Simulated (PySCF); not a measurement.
C5H6O2, SMILES C1=CO[C@H]1C(=O)C. Atoms are numbered in the order given.

```xyz
13

C     -1.4683    -1.1581     0.3049
C     -0.9405     0.2230     0.5582
O     -1.3897     0.9781     1.3846
C      0.2592     0.6699    -0.2602
C      1.5984     0.2341     0.2897
C      1.7146    -0.4861    -0.8364
O      0.5223    -0.1522    -1.4277
H     -0.6502    -1.8935     0.3365
H     -2.2322    -1.4001     1.0537
H     -1.8984    -1.2096    -0.7071
H      0.1549     1.7296    -0.5397
H      2.1675     0.4322     1.1924
H      2.4176    -1.1626    -1.3275
```

Geometry optimised at PBE0-D3(BJ)/def2-SVP. The structure was generated by enumeration; whether it is a known compound was not checked. Other conformers were not sampled.

Level of theory: KT2/pcSseg-1 in PySCF.

GIAO shieldings, no solvent; atoms alike by connectivity are averaged. δ = σ(ref) − σ: ¹³C against TMS (σ = 185.1 ppm); ¹⁷O against H2O (σ = 330.4 ppm); ¹H against TMS (σ = 31.47 ppm), references at their B3LYP-D3(BJ)/def2-TZVP geometries, non-relativistic.

### Question
Estimate the chemical shifts. (The exact figures need the calculation; the answer reports its results.)

### Answer

| nucleus | atoms | count | δ (ppm) |
|---|---|---|---|
| ¹³C | C2 | 1 | 196.9 |
| ¹³C | C6 | 1 | 160.3 |
| ¹³C | C5 | 1 | 107.5 |
| ¹³C | C4 | 1 | 96.9 |
| ¹³C | C1 | 1 | 25.0 |
| ¹⁷O | O3 | 1 | 619.3 |
| ¹⁷O | O7 | 1 | 200.5 |
| ¹H | H13 | 1 | 7.39 |
| ¹H | H12 | 1 | 5.98 |
| ¹H | H11 | 1 | 5.66 |
| ¹H | H8, H9, H10 | 3 | 2.50 |
